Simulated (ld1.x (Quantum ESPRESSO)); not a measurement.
## PW91 ultrasoft dataset for praseodymium, scalar-relativistic all-electron reference.

ld1.x (Quantum ESPRESSO) 7.5 input, shortened:

```
&input
   title='Pr', zed=59., rel=1, dft='PW91', iswitch=3,
   config='[Xe] 4f3 5d0 6s1.5 6p0'
 /
 &inputp
   pseudotype=3, tm=.true., lloc=-2, rcloc=1.55,
   nlcc=.false.
 /
8
5S  1  0   2.00   0.00  1.90  2.10  0.0
6S  2  0   1.50   0.00  1.90  2.10  0.0
5P  2  1   6.00   0.00  2.30  2.90  0.0
6P  3  1   0.00   0.00  2.30  2.90  0.0
5D  3  2   0.00   0.00  2.10  2.85  0.0
5D  3  2   0.00   1.85  2.10  2.85  0.0
4F  4  3   3.00   0.00  1.10  1.20  0.0
4F  4  3   0.00   0.40  1.10  1.20  0.0
 &test
   configts(1)='4f3 5s2 5p6 5d0 6s1.5 6p0'
 /
```

Q: Does the generator finish with these settings?

A: Yes, a potential is produced.

Q: Is the overlap operator S = 1 + Σ q|β⟩⟨β| positive definite (Bessel basis up to 400 Ry)?

A: No: its lowest eigenvalue is -0.081, in the p channel, so the generalised eigenproblem breaks down once the basis is large enough.

Its largest configuration-test error is +348 meV (4f3 5s2 5p6 5d0 6s1 6p0). Test run stopped at test 3 of 7 (negative rho).

A Bessel basis up to 400 Ry misses an occupied level by 0.53 Ry, so cutoffs and ghosts were not judged. Its overlap operator is not positive definite in a basis up to 400 Ry (lowest eigenvalue p -0.08), so the file is unfit for use: the generalised eigenproblem breaks down once the basis is large enough, and its test numbers describe a broken file. The potential misses its own reference levels by up to 1.0 eV.

Cost: the run behind this took 3 s of wall time on one thread (processor not recorded).
